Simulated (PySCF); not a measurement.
Members of one family of related compounds. Method used: PySCF 2.14.0, density-fitted response routines, TDDFT wB97X-D/def2-SVPD, vertical, gas phase, core orbitals frozen in the response. Geometries: GFN2-xTB; one conformer of each isolated species. Triplets are in the Tamm–Dancoff approximation. 'Strongest' means the level of largest summed f among the lowest 8 singlets; it needn't be the same kind of state in each.

Problem. Rank by computed lowest singlet excitation energy, highest first.
A. `CO[SiH2]/N=C(/C)C=O`
B. `O=CC1=N[Si@@H](O[SiH3])C1`
C. `O(C/N=C(\C=O)C)[SiH3]`
D. `[SiH2]1N=C(C)C([SiH2]O1)=O`

Solution. C (4.24 eV), B (3.08 eV), A (2.91 eV), D (2.43 eV).

```
                   SMILES  S1 (eV)  LUMO (eV)  first f ≥ 0.01 (nm)  strongest (eV)  f (strongest)  α (au)  S1 mainly
      C/C(C=O)=N/CO[SiH3]     4.24       1.00                  187            7.56           0.13    87.8  H→L (81%)
O=CC1=N[Si@@H](O[SiH3])C1     3.08      -0.75                  194            6.38           0.24    93.6  H→L (91%)
      CO[SiH2]/N=C(/C)C=O     2.91      -0.93                  238            5.62           0.08    87.2  H→L (94%)
   CC1=N[SiH2]O[SiH2]C1=O     2.43      -0.71                  208            6.38           0.11    92.2  H→L (95%)
```

H and L stand for HOMO and LUMO.

- `C/C(C=O)=N/CO[SiH3]`: Löwdin shares by element: HOMO oxygen 37% or more, nitrogen 23%, carbon 23% or more (atoms not listed hold the other 18%); LUMO carbon 43% or more, oxygen 21% or more, nitrogen 13% (atoms not listed hold the other 23%).
- `O=CC1=N[Si@@H](O[SiH3])C1`: Löwdin shares by element: HOMO nitrogen 46%, carbon 19% or more, oxygen 13% or more (atoms not listed hold the other 22%); LUMO carbon 43% or more, oxygen 24% or more, nitrogen 23%.
- `CO[SiH2]/N=C(/C)C=O`: Löwdin shares by element: HOMO nitrogen 43%, carbon 19% or more, silicon 10% (atoms not listed hold the other 28%); LUMO carbon 44% or more, oxygen 24% or more, nitrogen 20%.
- `CC1=N[SiH2]O[SiH2]C1=O`: Löwdin shares by element: HOMO oxygen 26% or more, nitrogen 24%, carbon 23% or more (atoms not listed hold the other 27%); LUMO carbon 41% or more, oxygen 26% or more, nitrogen 17% (atoms not listed hold the other 16%).

Run times: 4 timed runs behind this (TDDFT wB97X-D/def2-SVPD; inputs of 15 to 17 atoms) took 1.7 to 2 min of wall time each, on one thread of Arm Neoverse N1. The hosts were shared, so the times are rough.
